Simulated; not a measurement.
Reactions of C7H15Br, SMILES `CCCCCCCBr`.

Isolated molecules relaxed with PBE0-D4/def2-TZVP; ΔE leaves out vibrations. CCSD(T)/CBS is the MP2 limit (def2-TZVPP, def2-QZVPP) plus CCSD(T) − MP2 in def2-TZVPP, frozen cores. This one scheme is used for every species. For Br outer-core shells are correlated without core-valence functions, which leaves a few kJ/mol of doubt a bond. Scalar relativity is left out up to krypton. Each species was taken in one conformer, which may not be the lowest.

Order these by ΔE at CCSD(T)/CBS, lowest first. (Best estimate.)
A. `CCCCCCCBr` + CH₄ → `CCCBr` + `CCCCC`
B. `CCCCCCCBr` + H–F → `FCBr` + `CCCCCC`
C. `CCCCCCCBr` + `C=O` → `CCCCC=O` + `CCCBr`
D. `CCCCCCCBr` + `CCCCS` → `CCCCSCCCC` + `CCCBr`

C (-33.3 kJ/mol), D (+1.8 kJ/mol), A (+10.6 kJ/mol), B (+70.2 kJ/mol).

Largest T1 diagnostic: 0.015, for `C=O`.

Wall-clock times of runs on species here: PBE0-D4/def2-TZVP relaxation (11 runs), 0.76 s to 1.8 min each. They ran on 2 to 5 threads of various AMD EPYC and Arm Neoverse processors (where recorded), plus one NVIDIA H100 GPU for 5 of the runs. Some shared hosts and GPUs; development build.
